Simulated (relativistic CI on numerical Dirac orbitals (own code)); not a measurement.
## Calculated levels, Ra9+

Calculated at this level of theory: Dirac-Coulomb-Breit CI, KLI orbitals optimised for each configuration, model QED (radiative potential, 1s self-energy scaled to tabulated hydrogen-like ionisation energies), unscaled Slater integrals (own radial code, finite nucleus).

Configuration list (outside the closed core [Xe] 4f14): 5d10 6s, 5d10 6p, 5d10 6d, 5d10 5f, 5d9 6s2, 5d10 6f, 5d9 6s 5f, 5d10 6g, 5d10 7s, 5d9 6s 6p, 5d10 7p, 5d9 6s 5g. Double excitations out of closed p, d and f shells are left out; levels of such configurations are missing from the list, as are those of other unlisted configurations, and high levels can miss mixing partners.

The lowest level is 5d10 6s 2S_1/2, with 100 % of that term; Hund's rules for 5d10 6s give 2S with J = 1/2, in agreement.

```
No.  Configuration  Term     J   E (eV)    %  Next component (%)  Landé g
  1        5d10 6s    2S   1/2   0.0000  100                        2.002
  2        5d10 6p   2P°   1/2  16.9603   99     1 5d9 6s 5f 2P°    0.665
  3        5d10 6p   2P°   3/2  25.8723   99     1 5d9 6s 5f 2P°    1.334
  4        5d10 5f   2F°   5/2  37.6738  100                        0.856
  5        5d10 5f   2F°   7/2  38.0788  100                        1.143
  6        5d9 6s2    2D   5/2  46.4371   99        1 5d10 6d 2D    1.199
  7        5d10 6d    2D   3/2  50.7714   87       13 5d9 6s2 2D    0.799
  8        5d9 6s2    2D   3/2  52.3842   87       13 5d10 6d 2D    0.798
  9        5d10 6d    2D   5/2  52.3848   99        1 5d9 6s2 2D    1.200
 10      5d9 6s 6p   4P°   5/2  60.3189   48              27 4D°    1.393
 11        5d10 7s    2S   1/2  61.8659  100                        2.002
 12      5d9 6s 6p   4F°   7/2  62.0721   49              27 2F°    1.257
 13      5d9 6s 6p   2F°   5/2  62.1203   45              26 4F°    1.084
 14      5d9 6s 6p   4D°   3/2  62.6597   26              24 2P°    1.186
 15      5d9 6s 6p   4F°   3/2  66.2416   75              14 2D°    0.551
 16      5d9 6s 6p   2F°   5/2  68.0643   41              37 4F°    1.014
 17      5d9 6s 6p   4P°   3/2  68.1506   30              28 2P°    1.254
 18      5d9 6s 6p   4D°   1/2  68.4337   61              18 4P°    0.608
 19        5d10 7p   2P°   1/2  69.2265   94     3 5d9 6s 6p 4D°    0.663
 20      5d9 6s 6p   4F°   9/2  69.3911  100                        1.333
 21      5d9 6s 6p   2D°   5/2  70.8129   46              26 4D°    1.310
 22      5d9 6s 6p   4D°   7/2  70.8531   66              24 2F°    1.341
 23      5d9 6s 6p   2P°   3/2  70.8739   38              33 2D°    1.243
 24      5d9 6s 6p   2P°   1/2  71.0942   85              15 4P°    0.957
 25        5d10 7p   2P°   3/2  72.7681   96     2 5d9 6s 6p 2P°    1.331
 26      5d9 6s 6p   2F°   7/2  74.8495   79              20 4F°    1.166
 27      5d9 6s 6p   2P°   3/2  74.8549   72              18 2D°    1.248
 28      5d9 6s 6p   4P°   1/2  74.8961   65              22 4D°    1.852
 29      5d9 6s 6p   2D°   5/2  75.9735   72              13 4D°    1.184
 30      5d9 6s 6p   4D°   3/2  76.0822   50              20 4P°    1.264
 31      5d9 6s 6p   2F°   7/2  76.2752   70              21 4F°    1.188
 32      5d9 6s 6p   2D°   5/2  76.6132   35              28 4D°    1.186
 33        5d10 6f   2F°   5/2  78.8435  100                        0.857
 34      5d9 6s 5f   4P°   1/2  78.9563   94               2 2P°    2.558
 35        5d10 6f   2F°   7/2  79.0963  100                        1.143
 36      5d9 6s 5f   4P°   3/2  79.6093   86              10 4D°    1.661
 37      5d9 6s 6p   2P°   1/2  80.1925   77              12 4D°    0.604
 38      5d9 6s 5f   4P°   5/2  80.7325   61              21 4D°    1.453
 39      5d9 6s 6p   2F°   5/2  80.8255   67              17 2D°    0.994
 40      5d9 6s 5f   4H°  13/2  81.1282  100                        1.230
 41      5d9 6s 5f   4H°  11/2  81.4568   78              19 2H°    1.128
 42      5d9 6s 5f   2P°   1/2  81.4834   73              17 4D°    0.549
 43      5d9 6s 6p   2D°   3/2  81.7179   82               9 2P°    0.852
 44      5d9 6s 5f   4H°   9/2  81.9487   54              39 2H°    0.959
 45      5d9 6s 5f   4F°   7/2  82.3801   52              39 4D°    1.287
 46      5d9 6s 5f   2P°   3/2  82.4462   45              27 4D°    1.104
 47      5d9 6s 5f   4F°   5/2  82.5018   47              25 2D°    1.149
 48      5d9 6s 5f   2D°   3/2  82.7162   48              32 4F°    0.771
 49      5d9 6s 5f   4F°   9/2  82.8196   74              20 4G°    1.278
 50      5d9 6s 5f   2G°   7/2  83.3311   34              33 4H°    0.877
 51      5d9 6s 5f   2H°  11/2  83.3460   99               1 4H°    1.091
 52      5d9 6s 5f   2G°   9/2  83.6478   37              28 4G°    1.097
 53      5d9 6s 5f   4G°  11/2  83.6800   80              20 2H°    1.236
 54      5d9 6s 5f   2F°   5/2  84.0479   42              30 2D°    0.941
 55      5d9 6s 5f   2F°   7/2  84.1229   32              27 4D°    1.175
 56      5d9 6s 5f   4D°   1/2  84.9951   78              18 2P°    0.206
 57      5d9 6s 5f   2D°   5/2  85.0737   40              33 2F°    1.028
 58      5d9 6s 5f   2G°   9/2  85.3003   68              26 2H°    1.061
 59      5d9 6s 5f   2F°   7/2  85.3228   72              21 2G°    1.097
 60      5d9 6s 5f   4D°   3/2  85.5917   51              32 2D°    1.101
 61      5d9 6s 5f   2D°   5/2  87.1008   41              28 4D°    1.339
 62      5d9 6s 5f   4H°   7/2  87.1289   61              25 2G°    0.770
 63      5d9 6s 5f   4H°   9/2  87.6711   41              35 2H°    0.993
 64      5d9 6s 5f   2D°   3/2  87.9462   51              31 4F°    0.770
 65      5d9 6s 5f   4F°   5/2  88.4192   42              19 2D°    1.002
 66      5d9 6s 5f   2H°  11/2  88.4311   62              21 4H°    1.130
 67      5d9 6s 5f   2D°   3/2  88.6177   51              20 4F°    0.858
 68      5d9 6s 5f   4G°   7/2  89.0424   34              28 4F°    1.098
 69      5d9 6s 5f   2H°   9/2  89.2588   55              27 2G°    1.016
 70      5d9 6s 5f   2F°   5/2  89.6002   46              46 4G°    0.752
```

Energies count from the lowest computed level; ° marks odd parity.

The mean weight of the leading LS term, summed over parents, in these 70 levels is 67 %, and that of the leading jj configuration (from the same eigenvectors) 84 %, so jj coupling describes them better and the LS labels are nominal.

At this charge transitions that keep the count of f electrons are usually good to a few per cent. Levels and lines within the n = 5 or 6 shells can be off by up to 10 % or somewhat more, and those that change n by about 2 %, since core polarisation is missing. Levels that differ in their count of f electrons can be misplaced by several ten thousand cm⁻¹, since the correlation energy of f electrons is missing or only estimated; rates across such gaps can be off by orders of magnitude.

LS names give the leading component of a level, which can be under half, so a name can repeat, a term be missing and a line seem to break the LS rules.

Cost: the run behind this took 1.1 s on one thread of Arm Neoverse V2. The host was shared, so the time is rough.
